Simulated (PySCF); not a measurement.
# Electron correlation in Po²⁺ (polonium, charge +2)

[Xe] 4f14 5d10 6s1 6p3, high-spin 5S determinant (an excited configuration). All numbers are calculated (PySCF 2.14, scalar relativity by spin-free X2C-1e, in x2c-TZVPPall with one added diffuse shell each of s, p, d, f type (12s8p7d4f, 99 functions)). Frozen: [Xe] 4f14 5d10; 4 electrons correlated.

| level | correlation energy (mhartree) |
| --- | --- |
| CCSD | -17.67 |
| (T) | -0.15 |
| CCSD(T) | -17.82 |

Diagnostics: T1 = 0.0014, D1 = 0.0026, largest double amplitude 0.025.

Spin-orbit coupling is strong in this species (close to jj coupling), so the high-spin LS determinant is a model state, not a physical level.

Cost of the coupled-cluster step: about 6 core-seconds, for 4 correlated electrons.

Spin-orbit coupling is strong in this species, so the high-spin LS determinant is a model state.
